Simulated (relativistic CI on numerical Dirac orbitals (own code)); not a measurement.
**Energy levels of Fm58+**

Computed by Dirac-Coulomb-Breit CI, separate exchange-only KLI orbitals for each configuration, model QED, unscaled Slater integrals (own radial code, finite nucleus).

Configurations in the expansion (outside the closed core [Ar] 3d10): 4s2 4p6 4d6, 4s2 4p6 4d5 4f, 4s2 4p5 4d7, 4s2 4p4 4d8, 4s 4p6 4d7, 4s 4p6 4d6 4f, 4p6 4d8, 4s2 4p6 4d5 5s, 4s 4p5 4d8, 4s2 4p6 4d5 5d, 4s2 4p4 4d7 5s, 4s2 4p6 4d4 5s2, 4s2 4p6 4d5 6s, 4s 4p6 4d6 5s, 4p6 4d7 5s, 4s 4p6 4d5 5s2. Levels of other configurations are missing.

The lowest level is 4s2 4p6 4d6 3F_4, with 43 % of that term; Hund's rules for 4s2 4p6 4d6 give 5D with J = 4, of which the calculation keeps J, while another term leads.

```
No.  Configuration  Term  J  E (cm⁻¹)   %   jj configuration (%)
  1    4s2 4p6 4d6    3F  4         0  43           4d5/2^2 (99)
  2    4s2 4p6 4d6    3P  2     36585  36           4d5/2^2 (99)
  3    4s2 4p6 4d6    3P  0    131430  58           4d5/2^2 (98)
  4    4s2 4p6 4d6    5D  3    666683  54   4d3/2^3 4d5/2^3 (99)
  5    4s2 4p6 4d6    5D  4    671337  47   4d3/2^3 4d5/2^3 (99)
  6    4s2 4p6 4d6    5D  1    688906  41   4d3/2^3 4d5/2^3 (99)
  7    4s2 4p6 4d6    3G  5    715454  63  4d3/2^3 4d5/2^3 (100)
  8    4s2 4p6 4d6    3H  6    719432  63  4d3/2^3 4d5/2^3 (100)
  9    4s2 4p6 4d6    3F  2    744452  46   4d3/2^3 4d5/2^3 (99)
 10    4s2 4p6 4d6    3D  3    754938  35   4d3/2^3 4d5/2^3 (99)
 11    4s2 4p6 4d6    3P  0    792646  55   4d3/2^3 4d5/2^3 (97)
 12    4s2 4p6 4d6    3P  1    822402  74   4d3/2^3 4d5/2^3 (99)
 13    4s2 4p6 4d6    1G  4    826329  49   4d3/2^3 4d5/2^3 (99)
 14    4s2 4p6 4d6    1D  2    830361  29   4d3/2^3 4d5/2^3 (98)
 15    4s2 4p6 4d6    3F  3    831391  58  4d3/2^3 4d5/2^3 (100)
 16    4s2 4p6 4d6    5D  2   1358532  66   4d3/2^2 4d5/2^4 (99)
 17    4s2 4p6 4d6    5D  0   1369521  67   4d3/2^2 4d5/2^4 (99)
 18    4s2 4p6 4d6    3H  4   1391394  42  4d3/2^2 4d5/2^4 (100)
 19    4s2 4p6 4d6    5D  3   1402387  37   4d3/2^2 4d5/2^4 (99)
 20    4s2 4p6 4d6    3H  5   1417098  63  4d3/2^2 4d5/2^4 (100)
 21    4s2 4p6 4d6    1I  6   1437442  63  4d3/2^2 4d5/2^4 (100)
 22    4s2 4p6 4d6    3F  3   1447685  43  4d3/2^2 4d5/2^4 (100)
 23    4s2 4p6 4d6    3D  1   1448959  51   4d3/2^2 4d5/2^4 (99)
 24    4s2 4p6 4d6    1G  4   1467480  47   4d3/2^2 4d5/2^4 (99)
 25    4s2 4p6 4d6    3F  2   1470908  36   4d3/2^2 4d5/2^4 (99)
 26    4s2 4p6 4d6    3F  2   1527239  63   4d3/2^2 4d5/2^4 (99)
 27    4s2 4p6 4d6    3F  4   1556026  61  4d3/2^2 4d5/2^4 (100)
 28    4s2 4p6 4d6    1D  2   1633158  72   4d3/2^2 4d5/2^4 (99)
 29    4s2 4p6 4d6    1S  0   1720475  77   4d3/2^2 4d5/2^4 (98)
 30    4s2 4p6 4d6    3P  1   2084881  56    4d3/2 4d5/2^5 (100)
 31    4s2 4p6 4d6    1G  4   2151786  33     4d3/2 4d5/2^5 (99)
 32    4s2 4p6 4d6    3P  2   2175826  26     4d3/2 4d5/2^5 (99)
 33    4s2 4p6 4d6    3F  3   2188570  35     4d3/2 4d5/2^5 (99)
 34     4d5(2F) 4f   3H°  4   2507876  21       4d5/2 4f5/2 (98)
 35     4d5(2F) 4f   3G°  3   2524632  20       4d5/2 4f5/2 (97)
 36     4d5(2F) 4f   3F°  2   2544936  25       4d5/2 4f5/2 (98)
 37     4d5(2D) 4f   3H°  5   2572597  19       4d5/2 4f5/2 (95)
 38     4d5(2D) 4f   3D°  1   2582429  24       4d5/2 4f5/2 (95)
 39     4d5(2D) 4f   3P°  0   2597099  45       4d5/2 4f5/2 (97)
 40     4d5(2D) 4f   3F°  4   2753700  25       4d5/2 4f7/2 (89)
 41     4d5(2D) 4f   3H°  6   2770536  25       4d5/2 4f7/2 (82)
 42     4d5(2F) 4f   3D°  2   2779445  18       4d5/2 4f7/2 (73)
 43    4p5 4d7(2G)   3G°  5   2797653  23   4p3/2^3 4d5/2^3 (49)
 44    4p5 4d7(2P)   3D°  3   2816384  23   4p3/2^3 4d5/2^3 (49)
 45    4p5 4d7(4F)   5G°  6   2839128  48   4p3/2^3 4d5/2^3 (82)
```

Energies count from the lowest computed level; ° marks odd parity. Percentages are summed over parent terms; the parents shown are those of the largest component, closed shells are left out there. Filled j subshells are mostly left out of the jj labels.

The mean weight of the leading LS term, summed over parents, in these 45 levels is 45 %, and that of the leading jj configuration (from the same eigenvectors) 95 %, so jj coupling describes them better and the LS labels are nominal.

At this charge energies of transitions that change n are usually good to better than 1 %, and those within a shell (Δn = 0) to a few per cent.

LS names give the leading component of a level, which can be under half, so a name can repeat, a term be missing and a line seem to break the LS rules.

Timing: the run behind this took 3.2 s of wall time on one thread (processor not recorded).
